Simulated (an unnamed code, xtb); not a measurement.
**C3H2Li2: 3 structures ranked**

3 gas-phase structures of C3H2Li2, found in a search over its isomers (lower ones may exist). Each was relaxed with GFN2-xTB:

A. `[Li][C]1=[C]([Li])C1`, a singlet
B. a singlet given by its coordinates
C. a singlet given by its coordinates

B (Å):

```json
{"atom": "C", "x (Å)": "-1.9211", "y (Å)": "0.8776", "z (Å)": "1.0291"}
{"atom": "C", "x (Å)": "-1.4165", "y (Å)": "-0.1170", "z (Å)": "0.3971"}
{"atom": "C", "x (Å)": "-0.8902", "y (Å)": "-1.1723", "z (Å)": "-0.2619"}
{"atom": "Li", "x (Å)": "-2.2792", "y (Å)": "-0.4165", "z (Å)": "2.3698"}
{"atom": "Li", "x (Å)": "-1.4114", "y (Å)": "1.8698", "z (Å)": "-0.5064"}
{"atom": "H", "x (Å)": "-1.4884", "y (Å)": "-1.7797", "z (Å)": "-0.9275"}
{"atom": "H", "x (Å)": "0.1525", "y (Å)": "-1.4409", "z (Å)": "-0.1625"}
```

Close contacts (Å): C1–C2 1.28, C1–Li4 1.90, C1–Li5 1.90, C2–C3 1.35, C2–Li4 2.17, C2–Li5 2.18, C3–H6 1.08, C3–H7 1.08.

C (Å):

```yaml
atoms:
  - { symbol: C, position_ang: [-2.1844, -0.3847, 1.0390] }
  - { symbol: C, position_ang: [-1.0796, -0.3678, 0.1056] }
  - { symbol: C, position_ang: [-0.1712, -0.1276, -0.6872] }
  - { symbol: Li, position_ang: [-1.9735, 1.5102, 0.6457] }
  - { symbol: Li, position_ang: [1.1266, -0.9426, -1.6896] }
  - { symbol: H, position_ang: [-3.0080, -0.9851, 0.6434] }
  - { symbol: H, position_ang: [-1.8745, -0.8284, 1.9886] }
```

Close contacts (Å): C1–C2 1.45, C1–Li4 1.95, C2–C3 1.23, C2–Li4 2.15, C3–Li5 1.83, C1–H6 1.09, C1–H7 1.09.

Question: Which do you expect lowest at r2SCAN-D4/def2-SVP, and how would the others follow?

Answer: Calculated order at r2SCAN-D4/def2-SVP: B (0.0), C (6.7), A (136.9) kJ/mol.

Energies above the lowest of each column, in kJ/mol:

```
structure  GFN2-xTB  HF/STO-3G  r2SCAN-D4/def2-SVP
        B      14.1       50.6                 0.0
        C       0.0        0.0                 6.7
        A      72.6      161.5               136.9
```

r2SCAN-D4/def2-SVP puts B lowest; GFN2-xTB picks C, HF/STO-3G picks C. Some further structures that were screened fall inside this span and aren't listed. No reliable frequencies are at hand for these structures.

Programs: unnamed code, xtb 6.7.1.

Wall-clock times with 7 atoms in the input: unnamed code (12 runs), 0.12 to 52 s each. They ran on one thread of Intel Xeon 6975P-C (Granite Rapids). The times give a sense of scale. The hosts were shared, and the unnamed code was a development build.
